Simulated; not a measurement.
H3Si, charge +1, singlet, at a GFN2-xTB geometry (a state made from the parent by changing its charge); MP2/def2-SVP.

This input is right and runs as meant.

Input for the program:
Input:
```yaml
crystal:
  periodic: [false, false, false]
  atoms:
    - {symbol: Si, position_ang: [-0.00000000, 0.00000000, 0.00000000]}
    - {symbol: H, position_ang: [-0.62465416, 1.32501273, -0.00175115]}
    - {symbol: H, position_ang: [1.45896702, -0.12200863, -0.04882359]}
    - {symbol: H, position_ang: [-0.83431286, -1.20300410, 0.05057475]}
basis:
  gaussian:
    orbitals: def2-SVP
total_charge: 1
magnetization: {spin_polarized: false}
correlation: {method: mp2}
```

It converges to -290.33874 Eh.

Edit:
```diff
 correlation: {method: mp2}
+kpoints:
+  mp_grid: {grid: [1, 1, 1]}
```

Predict the outcome of the edited job.

A plane-wave key was typed in a Gaussian-basis run. The program stops before any SCF cycle: `Error: invalid value for 'basis.gaussian': such a run doesn't read kpoints; remove what it names`.

Edit:
```diff
 magnetization: {spin_polarized: false}
-correlation: {method: mp2}
+correlation: {method: MP2.5}
```

What does the program do after this edit?

MP2.5 (the mean of MP2 and MP3) is a method of other programs that the program doesn't offer. The program stops before any SCF cycle: `Error: YAML parse error: error: line 13 column 23: unknown variant 'MP2.5', expected one of mp2, rpa, ccsd, ccsd_t, bccd, bccd_t, ccsdt, ccsdt_q, ccsdt_q_b, ccsdtq, fci, sc_nevpt2, fic_nevpt4_sd, fic_mrcisd_q, fic_mrcisd_q_relaxed`.

Edit:
```diff
-    - {symbol: H, position_ang: [-0.62465416, 1.32501273, -0.00175115]}
+    - {symbol: H, position_ang: [-0.18739625, 0.39750382, -0.00052534]}
```

Predict the outcome of the edited job.

Two atoms were placed far too close. The run ends without an error, but with the wrong result: -287.33681 Eh against -290.33874 Eh for the correct input (3.00 Eh).

Edit:
```diff
     orbitals: def2-SVP
-total_charge: 1
-magnetization: {spin_polarized: false}
+total_charge: 2
 correlation: {method: mp2}
```

Predict the outcome of the edited job.

The charge was typed as 2. The run ends without an error, but with the wrong result: -289.57464 Eh against -290.33874 Eh for the correct input (479.5 kcal/mol). Signs: <S^2> 0.75 in place of 0.00.
